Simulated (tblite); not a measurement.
Compound: C4H4F3O2P.
Geometry (GFN2-xTB, Å), atoms numbered from 1 in this order:
```xyz
14
C4H4F3O2P angstrom
C      2.5479   -0.9879    0.4857
C      1.8336   -0.2268   -0.0986
C      0.9327    0.6713   -0.7862
P     -0.5947    0.7888    0.2138
O     -0.5674    1.4373    1.5188
O     -1.6677    1.4073   -0.7974
C     -1.2073   -0.9996    0.3304
F     -2.5024   -0.9633    0.6757
F     -0.5682   -1.7230    1.2446
F     -1.1276   -1.6619   -0.8287
H      3.1878   -1.6490    0.9895
H      0.6944    0.2996   -1.7848
H      1.3617    1.6743   -0.8551
H     -2.3236    1.9324   -0.3297
```

Level: GFN2-xTB in tblite, geometry and Hessian alike; calculated harmonic values, unscaled, isolated species. This tight-binding method is rough: wavenumbers can miss measured ones by several per cent, in bad cases by 10 to 20. One conformer, not necessarily the lowest.

Harmonic wavenumbers (cm⁻¹): 28.4, 53.6, 81.9, 123.7, 130.5, 213.4, 221.6, 270.7, 290.8, 296.5, 315.0, 348.8, 426.1, 452.5, 475.4, 483.7, 645.6, 651.3, 671.5, 749.8, 799.3, 835.7, 884.7, 995.8, 1057.8, 1066.5, 1086.1, 1132.2, 1176.1, 1302.5, 1371.1, 2295.0, 2946.5, 2962.8, 3400.6, 3532.3.

A = 1430, B = 1145, C = 867.2 MHz; mass 171.990 u (most abundant isotopes); point group C1, symmetry number 1.

Q: Zero-point energy?

A: Half the sum of the wavenumbers: 16888 cm⁻¹ = 202.02 kJ/mol.

Q: What is S at 500 K and 1 bar for an ideal gas of classical rigid rotors and harmonic oscillators?

A: Translation 183.80, rotation 131.15, vibration 241.89: S = 556.8 J/(mol K).

Q: And Cp and H(500 K) − H(0)?

A: Cp = 228.32 J/(mol K), of which vibrations give 195.06 (their classical limit is 36 R = 299.3); H(500 K) − H(0) = 74.71 kJ/mol without the zero-point energy, 58.08 from vibrations.

Q: Blend soft modes into free rotors: weight 1/[1 + (100 cm⁻¹/ν̃)⁴] for the oscillator and the rest for a rotor with moment μB/(μ + B), μ = h/(8π²ν), B = 10⁻⁴⁴ kg m². What vibrational entropy results?

A: 219.61 J/(mol K) in place of 241.89, which changes −T·S at 500 K by +11.14 kJ/mol.

Q: Which modes carry the vibrational entropy at 500 K?

A: 28.4 cm⁻¹: 29.14; 53.6 cm⁻¹: 23.86; 81.9 cm⁻¹: 20.35; 123.7 cm⁻¹: 16.95; 130.5 cm⁻¹: 16.51; 213.4 cm⁻¹: 12.50 J/(mol K); the other 30 give 122.58 together.

Q: What must be added to the electronic energy to get the Gibbs energy at 500 K and 1 bar?

A: ZPE + [H(500 K) − H(0)] − T·S = 202.02 + 74.71 − 278.42 = -1.69 kJ/mol.

Q: How do the functions run with temperature in this model?

A: 
```csv
T (K),S (J/(mol K)),Cp (J/(mol K)),H − H(0) (kJ/mol),G − H(0) (kJ/mol),ln q(vib)
100,310.5,89.9,6.08,-24.97,2.59
200,388.8,139.4,17.66,-60.11,5.93
300,452.9,177.7,33.60,-102.28,9.17
800,673.5,266.3,149.60,-389.18,22.75
1000,734.6,281.1,204.43,-530.16,27.11
```

q(vib) and H(0) count from the zero-point level.

Hindered rotation and anharmonicity are outside this model. Other conformers, if any are populated, would add a mixing term that is left out. The structure is chiral; the term R ln 2 for an equal mix with its mirror image is left out.

Time: 0.49 s of wall time. Hardware: Arm Neoverse V1, one thread, shared host with 32 logical CPUs at a one-minute load of 8.4. This covers the Hessian and the dipole derivatives.
